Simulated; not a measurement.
C2H4SSi (`S[SiH]1C=C1`). Charge 0, multiplicity 1.

```xyz
8

S    -1.526    1.553   -0.678
Si    0.089    0.178   -0.473
C    -0.011   -1.239    0.622
C     0.756   -0.265    1.132
H    -1.161    1.919   -1.918
H     0.892    0.198   -1.716
H    -0.338   -2.212    0.971
H     1.299   -0.132    2.061
```

Task: List the harmonic frequencies (cm⁻¹, unscaled) at PBE0-D4/def2-TZVP. (Estimate.)

Result: The calculation gave: 77, 204, 246, 492, 615, 658, 729, 748, 821, 855, 939, 1001, 1155, 1529, 2243, 2719, 3186, 3207.

Task: Is this a minimum?

Result: Yes, all 18 modes are real.

Task: Give the ideal-gas thermochemistry at 298.15 K and 1 bar (rigid rotor, harmonic oscillator; point group Cs, symmetry number 1).

Result: Zero-point energy 128.1 kJ/mol; H(298) − E = 145.4 kJ/mol; entropy 315.6 J/(mol·K), of which translation 164.7, rotation 107.1, vibration 43.7; G(298) − E = 51.3 kJ/mol. Modes under 100 cm⁻¹ are hindered rotations or soft bends, so the harmonic entropy is rough.

Task: Rotational constants (cm⁻¹)?

Result: 0.4818, 0.08781, 0.08552.

Wall-clock times of runs on this molecule (8 atoms): PBE0-D4/def2-TZVP relaxation, 52 s; PBE0-D4/def2-TZVP vibrational analysis, 2.1 min. They ran on 2 threads of Arm Neoverse V1. The hosts were shared with other jobs. The program was a development build.
